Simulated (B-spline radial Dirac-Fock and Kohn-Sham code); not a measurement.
# What relativity does to the binding energies of Bk

System: the Bk atom, [Rn] 5f9 7s2.

Both columns are ΔSCF binding energies of the configuration average from a radial atomic solver: non-relativistic Hartree-Fock with a point nucleus, and Dirac-Fock with a finite nucleus and the Coulomb interaction alone, averaged over the two j levels with weights 2j+1.

| shell | Hartree-Fock (eV) | Dirac-Fock (eV) | shift (eV) | shift (%) |
| --- | --- | --- | --- | --- |
| 1s | 112764.6 | 132441.7 | +19677.12 | +17.45 |
| 2s | 19910.4 | 25397.3 | +5486.90 | +27.56 |
| 2p | 19271.4 | 21172.8 | +1901.39 | +9.87 |
| 3s | 5160.2 | 6585.2 | +1425.02 | +27.62 |
| 3p | 4844.9 | 5394.7 | +549.74 | +11.35 |
| 3d | 4262.0 | 4231.8 | -30.17 | -0.71 |
| 4s | 1369.2 | 1765.9 | +396.65 | +28.97 |
| 4p | 1219.7 | 1367.1 | +147.36 | +12.08 |
| 4d | 942.2 | 930.6 | -11.55 | -1.23 |
| 4f | 554.4 | 507.8 | -46.68 | -8.42 |
| 5s | 310.8 | 410.7 | +99.89 | +32.14 |
| 5p | 249.1 | 281.1 | +32.00 | +12.85 |
| 5d | 139.4 | 132.3 | -7.07 | -5.07 |
| 5f | 15.32 | 5.97 | -9.34 | -61.01 |
| 6s | 45.41 | 62.45 | +17.03 | +37.50 |
| 6p | 26.33 | 29.19 | +2.86 | +10.84 |
| 7s | 4.32 | 5.14 | +0.83 | +19.17 |

Relativity binds 1s, 2s, 2p, 3s, 3p, 4s, 4p, 5s, 5p, 6s, 6p, 7s more strongly, among those listed most of all 6s in relative terms, and 3d, 4d, 4f, 5d, 5f more weakly, because the contracted s and p shells screen the nucleus better.

Values without a named source are computed, but for edge energies of neutral atoms, which are taken from tables.
